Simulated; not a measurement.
Species: Ge4+. Configuration: [Ar] 3d9.75 4f0.25 (fractional occupations, a model configuration). All-electron calculation, scalar-relativistic Kohn-Sham, TASK exchange with Perdew-Wang LDA correlation, spin-polarised, spherical densities, finite nucleus; open shells are filled with parallel spins first; meta-GGA in the generalised Kohn-Sham scheme; Fermi nuclear charge, rms radius 4.0742 fm. Program: a radial shooting solver on a logarithmic mesh with Libxc functionals.

Normalised radial functions P(r) = r R(r), r in bohr:

```
   r/bohr * 3s down (the largest magnitude, 1.41, reaches the edge; | marks zero)
 0.004309                             |  *
 0.004936                             |   *
 0.005701                             |   *
 0.006584                             |    *
 0.007604                             |    *
 0.008781                             |     *
  0.01014                             |     *
  0.01171                             |      *
  0.01353                             |      *
  0.01562                             |       *
  0.01804                             |       *
  0.02083                             |       *
  0.02406                             |       *
  0.02779                             |       *
  0.03209                             |       *
  0.03706                             |      *
   0.0428                             |    *
  0.04904                             |   *
  0.05664                             |*
  0.06541                            *|
  0.07554                         *   |
  0.08724                     *       |
   0.1007                  *          |
   0.1164                *            |
   0.1344               *             |
   0.1552               *             |
   0.1792                *            |
    0.207                    *        |
    0.239                          *  |
   0.2761                             |   *
   0.3188                             |          *
   0.3682                             |                 *
   0.4252                             |                      *
   0.4872                             |                         *
   0.5626                             |                          *
   0.6498                             |                        *
   0.7504                             |                     *
   0.8667                             |                *
    1.001                             |           *
    1.156                             |       *
    1.335                             |    *
    1.542                             | *
     1.78                             |*
    2.056                             *
    2.375                             *
    2.743                             *
    3.167                             *
    3.658                             *
    4.224                             *
     4.84                             *
    5.589                             *
    6.455                             *
    7.455                             *
     8.61                             *
    9.943                             *
    11.48                             *
    13.26                             *
```

3s down: eigenvalue -228.09 eV, 2 radial nodes at r = 0.0608, 0.257 bohr, <r> = 0.625 bohr, 90 % of the charge inside 0.935 bohr.

Cost: the run behind this took 0.15 s (wall time) on one thread (processor not recorded).
